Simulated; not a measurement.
Neutral argon, configuration [Ne] 3s1 3p6 4f1 (not the ground configuration).

Method: scalar-relativistic Kohn-Sham, PBE, spin-unpolarised, spherical densities, finite nucleus; Fermi nuclear charge, rms radius 3.4274 fm; computed with a radial shooting solver on a logarithmic mesh with Libxc functionals.

Energy parts (eV):
total: -14371.294
kinetic: 14446.808
electron-nucleus: -34094.151
Hartree: 6102.758
exchange-correlation: -826.709

Orbitals (lengths in bohr, moments of r in powers of bohr):
orbital  occ.  eigenvalue (eV)      <r>    <1/r>
1s          2        -3134.072  0.08573    17.69
2s          2        -310.4338   0.4139    3.554
2p          6        -243.3413   0.3765    3.454
3s          1         -35.6196    1.363    1.018
3p          6         -20.9667    1.542   0.8844
4s          0          -4.4173    4.333   0.3027
3d          0          -2.5359    3.128   0.4558
4p          0          -2.2891    6.134   0.2168
4f          1          -0.4366    17.50  0.06256

The highest occupied level is 4f at -0.437 eV. The configuration is held as typed, so some empty levels lie below it. Summed over all electrons, <r^2> = 352.2 bohr^2, which gives a Langevin (diamagnetic) susceptibility term of -279 x 10^-6 cm^3/mol.

Run time: the calculation behind this took 0.1 s on one thread (processor not recorded).
